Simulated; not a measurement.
A set of 12 reactions (isomerisation), with CCSD(T)/CBS values in kJ/mol:

```json
{"reaction": "`O[SiH2][NH][GeH3]` → `N[SiH2][O][GeH3]`", "ΔE": "-23.7"}
{"reaction": "`F/C=C/C(F)=C(F)F` → `F/C=C(/F)C=C(F)F`", "ΔE": "-8.3"}
{"reaction": "`CN1C[SiH]1F` → `C/C(F)=N/[SiH3]`", "ΔE": "53.2"}
{"reaction": "`C=C(CC)C(C)C` → `C[C@@H]1CC[C@@H](C)C1`", "ΔE": "-62.0"}
{"reaction": "`O[SiH](Cl)[GeH2][Cl]` → `[OH][Ge]([SiH3])([Cl])[Cl]`", "ΔE": "71.7"}
{"reaction": "`ClC[BH][GeH3]` → `B[CH2][GeH2][Cl]`", "ΔE": "-144.8"}
{"reaction": "`O=C[SiH]([SiH3])S` → `[SiH3]OC1[SiH2]S1`", "ΔE": "-37.0"}
{"reaction": "`N[Si](O)(F)CF` → `N[SiH](F)OCF`", "ΔE": "38.9"}
{"reaction": "`S[SiH2][CH2][GeH3]` → `CS[SiH2][GeH3]`", "ΔE": "33.6"}
{"reaction": "`O[SiH](Cl)[GeH2][Cl]` → `Cl[SiH](Cl)[O][GeH3]`", "ΔE": "-65.7"}
{"reaction": "`CC1=C(N)C1` → `CCCC#N`", "ΔE": "-210.1"}
{"reaction": "`COC(O)F` → `OC(O)CF`", "ΔE": "-3.2"}
```

Program: an electronic-structure code. Geometries: PBE0-D4/def2-TZVP. ΔE: electronic, gas phase. CCSD(T)/CBS is the MP2 limit (def2-TZVPP, def2-QZVPP) plus CCSD(T) − MP2 in def2-TZVPP, frozen cores. Double bonds are as drawn, so ΔE can hold a change between cis and trans. DFT in def2-TZVPP. B3LYP here is the variant with VWN-RPA as its local correlation; programs differ in this. For Ge outer-core shells are correlated without core-valence functions, which leaves a few kJ/mol of doubt a bond. Scalar relativity is left out up to krypton. Each species was taken in one conformer, which may not be the lowest. Close contacts that the SMILES don't draw, and that count in the energies: B···Cl 2.16 Å in `ClC[BH][GeH3]`.

Give the mean, mean absolute and largest difference (level minus CCSD(T)/CBS, kJ/mol) for: PBE-D4, r2SCAN-D4, B3LYP-D4, B2PLYP, PBE, r2SCAN, HF/def2-TZVPP, MP2/def2-TZVPP, SCS-MP2/def2-TZVPP, CCSD/def2-TZVPP, CCSD(T)/def2-TZVPP, HF/def2-QZVPP, MP2/def2-QZVPP, MP2/CBS(def2). (An estimate is asked.)

Computed: 
```csv
level,mean,mean absolute,largest
PBE-D4,6.1,12.2,42.1
r2SCAN-D4,1.6,6.6,26.3
B3LYP-D4,0.8,7.7,-16.4
B2PLYP,-1.9,4.9,-11.6
PBE,5.7,12.5,41.5
r2SCAN,1.4,6.7,26.1
HF/def2-TZVPP,-10.5,15.4,-37.4
MP2/def2-TZVPP,-2.8,5.6,-12.9
SCS-MP2/def2-TZVPP,-5.0,6.6,-15.1
CCSD/def2-TZVPP,-2.9,5.1,-11.0
CCSD(T)/def2-TZVPP,-2.0,4.2,-8.6
HF/def2-QZVPP,-10.6,15.1,-38.2
MP2/def2-QZVPP,-1.7,5.0,-16.8
MP2/CBS(def2),-0.8,5.7,-18.4
```

The largest T1 diagnostic in the set is 0.015, for `O=C[SiH]([SiH3])S` (customary mark 0.02).

CCSD(T)/CBS is a level of theory with its own doubt, and the functionals carry their triple-zeta basis error, so these figures describe this set and don't rank the functionals.

Wall-clock times of runs on species here (9 to 21 atoms): PBE-D4/def2-TZVPP single point (23 runs), 1.1 to 5.5 s each on 2 to 8 threads, plus one NVIDIA H100 GPU for 2 of the runs; r2SCAN-D4/def2-TZVPP single point (23 runs), 1.6 to 7 s each on 2 to 8 threads, plus one NVIDIA H100 GPU for 2 of the runs; PBE0-D4/def2-TZVP relaxation (23 runs), 11 to 80 s each on 2 to 8 threads, plus one NVIDIA H100 GPU for 2 of the runs; CCSD(T)/def2-TZVPP single point (23 runs), 30 s to 5.4 min each on 2 to 8 threads, plus one NVIDIA H100 GPU for 2 of the runs. They ran on various AMD EPYC, Arm Neoverse and Intel Xeon processors. The hosts and some GPUs were shared, and the program was a development build.
